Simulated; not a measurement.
Reaction: H2SiO (oxosilane, SMILES O=[SiH2]) → H2SiO+ (parent SMILES [SiH2]=O, doublet) + e-
Each species at its own B3LYP-D3(BJ)/def2-TZVP minimum.

Property: adiabatic ionisation energy (0 K, harmonic B3LYP-D3(BJ) zero-point energies), in eV. Open shells are spin-unrestricted; no spin-orbit coupling. CBS(X,Y): correlation extrapolated as X^-3, Hartree-Fock from the larger set (Q,5: extrapolated as (X+1)exp(-9√X)). A bracket is a step between two methods taken in the basis named. Functionals run without relativity, which enters their misses. Double hybrids freeze cores in their MP2 part. 'core' is core correlation in cc-pwCVTZ (1s frozen past Ne), 'X2C' scalar relativity in cc-pVTZ-DK, both at CCSD(T). The T1 diagnostic of H2OSi (O=[SiH2], singlet) reaches 0.025 in the sets run. The spin of H2OSi+ (parent SMILES O=[SiH2], doublet) was assumed, and the state is the lowest solution found for it.

CCSD(T)/CBS(cc-pV(Q+d)Z,cc-pV(5+d)Z) + [CCSDT(Q) - CCSD(T)]/cc-pV(T+d)Z + [CCSDTQ - CCSDT(Q)]/cc-pV(D+d)Z + core + X2C gives 10.67 eV.

Problem. What does PBE/def2-TZVPD give here, and how do the other levels compare?

Solution. PBE gives 10.49 eV, 0.18 eV below it. Differences of the others: r2SCAN/def2-TZVPD -0.27; B3LYP/def2-TZVPD -0.19; PBE0/def2-TZVPD -0.30; wB97M-V/def2-TZVPD -0.23; B2PLYP/def2-TZVPD -0.13; CCSD(T)/CBS(cc-pV(Q+d)Z,cc-pV(5+d)Z) + core + X2C 0.01 eV. Nearer than PBE: B2PLYP/def2-TZVPD, CCSD(T)/CBS(cc-pV(Q+d)Z,cc-pV(5+d)Z) + core + X2C.
